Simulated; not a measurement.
`[SiH3]C[O][SnH3]` and `BOC[SiH3]` differ in one atom or group.

PBE0-D4/def2-TZVP geometries, multiplicity 1. Each molecule was computed in one conformer, which needn't be the lowest.

Elements past krypton have def2 core potentials.

```csv
property,`[SiH3]C[O][SnH3]`
HOMO energy (B3LYP/def2-TZVPP) / eV,-7.39
LUMO energy (ωB97M-V/def2-TZVPP) / eV,0.90
HOMO–LUMO gap (ωB97M-V/def2-TZVPP) / eV,10.74
HOMO–LUMO gap (B3LYP/def2-TZVPP) / eV,6.55
size of the dipole moment (PBE/def2-TZVPP) / D,1.99
HOMO energy (PBE/def2-TZVPP) / eV,-6.19
```

Task: Give the same properties after the change, and the shifts. (An estimate is asked.)

Result: Computed: 
| property | `BOC[SiH3]` | shift |
| --- | --- | --- |
| HOMO energy (B3LYP/def2-TZVPP) / eV | -8.32 | -0.93 |
| LUMO energy (ωB97M-V/def2-TZVPP) / eV | 1.37 | 0.47 |
| HOMO–LUMO gap (ωB97M-V/def2-TZVPP) / eV | 12.19 | 1.45 |
| HOMO–LUMO gap (B3LYP/def2-TZVPP) / eV | 7.60 | 1.05 |
| size of the dipole moment (PBE/def2-TZVPP) / D | 1.49 | -0.50 |
| HOMO energy (PBE/def2-TZVPP) / eV | -7.19 | -1.00 |

With PBE0 the HOMO falls by 0.94 eV and the LUMO rises by 0.12 eV, so the gap widens by about 1.06 eV. PBE moves the HOMO by -1.00 eV and ωB97M-V by -0.98 eV. Dipoles are sizes alone; their direction can turn.

B3LYP here is the variant with VWN-RPA as its local correlation; programs differ in this.

Positive LUMOs are unbound, so they and the gaps depend on the basis.

Wall-clock times of runs on species here (11 to 12 atoms): PBE0-D4/def2-TZVPP single point (2 runs), 3.6 to 4.6 s each on 2 to 4 threads; B97M-V/def2-TZVPP single point, 13 s on 2 threads; PBE0-D4/def2-TZVP relaxation (2 runs), 34 to 38 s each on 2 to 4 threads; PBE0-D4/def2-TZVP vibrational analysis, 2.8 min on 2 threads. The processor was Arm Neoverse V1. The hosts were shared with other jobs. The program was a development build.
